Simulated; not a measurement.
One change: `FC1CCOC1` becomes `F[C@@H]1CO[C@@H](F)C1`.

PBE0-D4/def2-TZVP geometries, multiplicity 1.

```json
{"property": "HOMO–LUMO gap (B3LYP/def2-TZVPP) / eV", "`FC1CCOC1`": "8.05"}
{"property": "LUMO energy (B3LYP/def2-TZVPP) / eV", "`FC1CCOC1`": "0.85"}
{"property": "LUMO energy (ωB97M-V/def2-TZVPP) / eV", "`FC1CCOC1`": "2.66"}
{"property": "size of the dipole moment (PBE/def2-TZVPP) / D", "`FC1CCOC1`": "1.65"}
{"property": "ideal-gas entropy at 298 K and 1 bar (rigid rotor, harmonic PBE0-D4/def2-TZVP) / J/(mol·K)", "`FC1CCOC1`": "315"}
{"property": "HOMO energy (PBE/def2-TZVPP) / eV", "`FC1CCOC1`": "-5.82"}
```

(1) Give the same properties after the change, and the shifts. (An estimate is asked.)

## Answers

(1) The calculation gave: 
```csv
property,`F[C@@H]1CO[C@@H](F)C1`,shift
HOMO–LUMO gap (B3LYP/def2-TZVPP) / eV,9.25,1.20
LUMO energy (B3LYP/def2-TZVPP) / eV,0.91,0.06
LUMO energy (ωB97M-V/def2-TZVPP) / eV,2.71,0.05
size of the dipole moment (PBE/def2-TZVPP) / D,1.46,-0.19
"ideal-gas entropy at 298 K and 1 bar (rigid rotor, harmonic PBE0-D4/def2-TZVP) / J/(mol·K)",332,17
HOMO energy (PBE/def2-TZVPP) / eV,-6.92,-1.10
```

With PBE0 the HOMO falls by 1.15 eV and the LUMO rises by 0.08 eV, so the gap widens by about 1.23 eV. PBE moves the HOMO by -1.10 eV and ωB97M-V by -1.16 eV. Dipoles are sizes alone; their direction can turn. Modes under 60 cm⁻¹, often nearly free rotors, make the harmonic entropy too high.

Positive LUMOs are unbound, so they and the gaps depend on the basis.

B3LYP here is the variant with VWN-RPA as its local correlation; programs differ in this.

Wall times of runs on species here (13 atoms): PBE0-D4/def2-TZVPP single point (2 runs), 4.6 to 5 s each; B97M-V/def2-TZVPP single point (2 runs), 11 to 14 s each; wB97M-V/def2-TZVPP single point (2 runs), 16 s each; PBE0-D4/def2-TZVP relaxation (2 runs), 47 to 53 s each; PBE0-D4/def2-TZVP vibrational analysis (2 runs), 4.8 to 5.1 min each. They ran on 4 threads of AMD EPYC 7R43 or Intel Xeon Platinum 8259CL. The hosts were shared, and the program was a development build.
